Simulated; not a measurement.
The numbers below are computed, except where a source is named.
All-electron atom: Cm VI in [Rn] 5f(5/2: 5, 7/2: 0). Level of theory: Dirac Kohn-Sham, relativistic LDA (MacDonald-Vosko exchange, VWN5 correlation), spin-unpolarised, spherical densities, finite nucleus; Fermi nuclear charge, rms radius 5.8153 fm (a radial shooting solver on a logarithmic mesh with Libxc functionals).

Radial electron density D(r) = 4 pi r^2 rho(r):

```
   r/bohr * D(r) (the largest magnitude, 185, reaches the edge; | marks zero)
0.0008142 |      *
 0.001086 |        *
 0.001448 |            *
 0.001947 |                 *
 0.002597 |                        *
 0.003492 |                               *
 0.004657 |                                     *
 0.006261 |                                           *
 0.008351 |                                            *
  0.01114 |                                          *
  0.01498 |                                       *
  0.01997 |                                       *
  0.02685 |                                              *
  0.03582 |                                                      *
  0.04777 |                                                    *
  0.06423 |                                             *
  0.08566 |                                                *
   0.1152 |                                                      *
   0.1536 |                                          *
   0.2049 |                                  *
   0.2755 |                                       *
   0.3674 |                           *
   0.4939 |              *
   0.6588 |            *
   0.8857 |       *
    1.181 |    *
    1.576 |  *
    2.118 |*
    2.825 *
    3.799 *
    5.067 *
```

D(r) has 4 maxima, at r = 0.00822, 0.0397, 0.112, 0.273 bohr, and minima at 0.0170, 0.0696, 0.195 bohr, inside which lie 2.09, 10.81, 30.17 electrons.

The calculation behind this took 0.18 s on one thread (processor not recorded).
